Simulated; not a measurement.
The numbers below are computed, except where a source is named.
Tl XXXVII, configuration [Ar] 3d10 4s1.75 4p6 4d9 5p0.25 (fractional occupations, a model configuration).

Level of theory: scalar-relativistic Kohn-Sham, RPBE, spin-unpolarised, spherical densities, finite nucleus; Fermi nuclear charge, rms radius 5.4759 fm (a radial shooting solver on a logarithmic mesh with Libxc functionals).

Energy parts (eV):
part                       energy
total                  -530698.54
kinetic                 599881.74
electron-nucleus      -1253740.18
Hartree                 131828.46
exchange-correlation     -8668.55

Orbitals (lengths in bohr, moments of r in powers of bohr; r(max) is where P^2 peaks; r(90%) holds 90 % of the orbital's charge):
| orbital | occ. | eigenvalue (eV) | <r> | r(90%) | r(max) |
|---|---|---|---|---|---|
| 1s | 2 | -87057.82 | 0.01632 | 0.0299 | 0.01003 |
| 2s | 2 | -16720.48 | 0.06877 | 0.107 | 0.05815 |
| 2p | 6 | -14591.44 | 0.06237 | 0.102 | 0.04834 |
| 3s | 2 | -5108.564 | 0.1766 | 0.259 | 0.1636 |
| 3p | 6 | -4494.000 | 0.1779 | 0.266 | 0.1634 |
| 3d | 10 | -3863.308 | 0.1611 | 0.249 | 0.1331 |
| 4s | 1.75 | -2138.576 | 0.3664 | 0.519 | 0.3557 |
| 4p | 6 | -1919.015 | 0.3817 | 0.546 | 0.3702 |
| 4d | 9 | -1673.529 | 0.3839 | 0.560 | 0.3669 |
| 5p | 0.25 | -1061.619 | 0.6862 | 0.955 | 0.6981 |

The highest occupied level is 5p at -1061.6 eV. Summed over all electrons, <r^2> = 3.536 bohr^2, which gives a Langevin (diamagnetic) susceptibility term of -2.8 x 10^-6 cm^3/mol. The density falls to 0.001 e/bohr^3 at r = 1.24 bohr.

Timing: the calculation behind this needed 0.11 s on one thread (processor not recorded).
